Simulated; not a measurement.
The bohrium ion Bh2+, configuration [Rn] 5f14 6d3.5 7s1.5 (fractional occupations, a model configuration). Calculated with a radial shooting solver on a logarithmic mesh with Libxc functionals: Dirac Kohn-Sham, LDA (Slater exchange, Perdew-Wang correlation), spin-unpolarised, spherical densities, finite nucleus; open shells are shared between the two j in proportion to 2j + 1; Fermi nuclear charge, rms radius 5.97 fm (estimated from 0.836 A^(1/3) + 0.57 fm).

Normalised radial functions P(r) = r R(r) (large component), r in bohr:

r           6p3/2    5f7/2
0.00119    0.0033   0.0000
0.001626   0.0057   0.0000
0.002203   0.0096   0.0000
0.00301    0.0163   0.0000
0.004112   0.0272   0.0000
0.005573   0.0437   0.0000
0.007614   0.0691   0.0001
0.0104     0.1042   0.0004
0.0141     0.1458   0.0012
0.01926    0.1864   0.0036
0.02631    0.2021   0.0103
0.03566    0.1602   0.0271
0.04871    0.0316   0.0680
0.06655   -0.1561   0.1543
0.09019   -0.2725   0.3016
0.1232    -0.1537   0.5043
0.1683     0.1890   0.6584
0.2281     0.3755   0.5775
0.3117     0.0518   0.1183
0.4258    -0.4702  -0.5868
0.5771    -0.4081  -1.1079
0.7884     0.3232  -1.1630
1.077      0.9432  -0.8368
1.46       0.9384  -0.4478
1.994      0.5382  -0.1718
2.724      0.1842  -0.0452
3.692      0.0362  -0.0076
5.044      0.0031  -0.0006
6.891      0.0001  0.0000

6p3/2: eigenvalue -57.582 eV, 4 radial nodes at r = 0.0515, 0.143, 0.321, 0.698 bohr, <r> = 1.39 bohr, 90 % of the charge inside 2.00 bohr. 5f7/2: eigenvalue -53.743 eV, 1 radial node at r = 0.330 bohr, <r> = 0.842 bohr, 90 % of the charge inside 1.30 bohr.

Timing: the run behind this needed 0.19 s (wall time) on one thread (processor not recorded).
